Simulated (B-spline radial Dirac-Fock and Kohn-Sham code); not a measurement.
The computed values come from a radial atomic solver: Dirac-Fock ΔSCF + Breit + QED. Free neutral atoms.

Problem. Order these X-ray lines by photon energy, lowest first.
A. Th Mγ
B. Cd Lβ1
C. Cd Lα2
D. Cd Lβ6
E. Rn Mζ1
F. Rh Lβ4

Solution. E (2089.1 eV), F (2894.0 eV), C (3127.8 eV), B (3317.7 eV), A (3372.4 eV), D (3422.2 eV).
